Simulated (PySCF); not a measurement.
MP2, SCS-MP2 and SOS-MP2 from spin components

System: mesitylene (C$_{9}$H$_{12}$), singlet, geometry from GFN2-xTB. Level: MP2/STO-3G (PySCF). Sums are taken with unrounded values, so a last digit can differ.

The PySCF input:
```python
from pyscf import gto, scf, mp

mol = gto.M(
    atom='''
C    -2.43977067   -1.55518866   -0.09872202
C    -1.17708094   -0.74857989   -0.03460150
C    -1.22028180    0.63706331   -0.09221986
C    -0.05733351    1.39342561   -0.05578182
C    -0.12133910    2.89132726   -0.09203453
C     1.16335745    0.74088573    0.04109994
C     1.23408869   -0.64376726    0.10028694
C     2.56139362   -1.33719340    0.18111157
C     0.05665165   -1.37684850    0.06069939
H    -2.33594721   -2.48355683    0.45850631
H    -3.28028452   -0.99393173    0.30309087
H    -2.66752655   -1.80829222   -1.13496674
H    -2.17658974    1.13653249   -0.16531012
H    -0.21466574    3.28448071    0.92109888
H    -0.98249537    3.22945622   -0.66408556
H     0.78140926    3.30815393   -0.53277160
H     2.07519379    1.32131061    0.07255664
H     3.29708597   -0.71106919    0.68081977
H     2.47529639   -2.27892706    0.71853165
H     2.92943154   -1.55453573   -0.82240369
H     0.10097980   -2.45636624    0.10590487
''',
    basis='sto-3g',
    verbose=4,
)

mf = scf.RHF(mol)
mf.kernel()

pt = mp.MP2(mf)
pt.kernel()
print('E(MP2) = %.10f' % pt.e_tot)
```

It gave an SCF energy of -343.642237 Eh, a same-spin correlation energy of -0.090773 Eh and an opposite-spin one of -0.412082 Eh.

### Question
Work out the MP2, SCS-MP2 (6/5 and 1/3) and SOS-MP2 (1.3 and 0) correlation and total energies.

### Answer
MP2: -0.412082 + (-0.090773) = -0.502855 Eh, total -344.145093 Eh, as the program printed. SCS-MP2: 1.2 × (-0.412082) + (-0.090773)/3 = -0.524756 Eh, total -344.166994 Eh. SOS-MP2: 1.3 × (-0.412082) = -0.535707 Eh, total -344.177944 Eh. Opposite spins carry 82 % of the MP2 correlation; same-spin pairs are already kept apart by exchange.
